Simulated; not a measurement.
Q: All-electron atom: Sg15+ in [Rn] 5f5. All-electron calculation, Dirac Kohn-Sham, exchange-only B88, spin-unpolarised, spherical densities, finite nucleus; open shells fill j = l - 1/2 first; Fermi nuclear charge, rms radius 5.97 fm (estimated from 0.836 A^(1/3) + 0.57 fm). Program: a radial shooting solver on a logarithmic mesh with Libxc functionals.

Spin-orbit splittings of the eigenvalues, e(l+1/2) - e(l-1/2), with zeta = 2 splitting/(2l+1) and mean radii in bohr:

| shell | occ. | splitting (eV) | zeta (eV) | <r> j=l-1/2 | <r> j=l+1/2 |
|---|---|---|---|---|---|
| 2p | 6 | 7971 | 5314 | 0.03523 | 0.04757 |
| 3p | 6 | 1903 | 1269 | 0.1093 | 0.1312 |
| 3d | 10 | 346.8 | 138.7 | 0.1122 | 0.1184 |
| 4p | 6 | 531.4 | 354.3 | 0.2486 | 0.2894 |
| 4d | 10 | 90.70 | 36.28 | 0.2815 | 0.2928 |
| 4f | 14 | 26.13 | 7.466 | 0.2728 | 0.2780 |
| 5p | 6 | 150.2 | 100.1 | 0.5117 | 0.5886 |
| 5d | 10 | ? | ? | 0.6224 | 0.6447 |
| 5f | 5 | 5.146 | 1.470 | 0.7267 | 0.7382 |
| 6p | 6 | 42.35 | 28.23 | 1.008 | 1.141 |

Estimate the 5d splitting.

A: 23.08 eV (zeta = 9.231 eV).

Time and hardware: the calculation behind this needed 0.18 s (wall time) on one thread (processor not recorded).
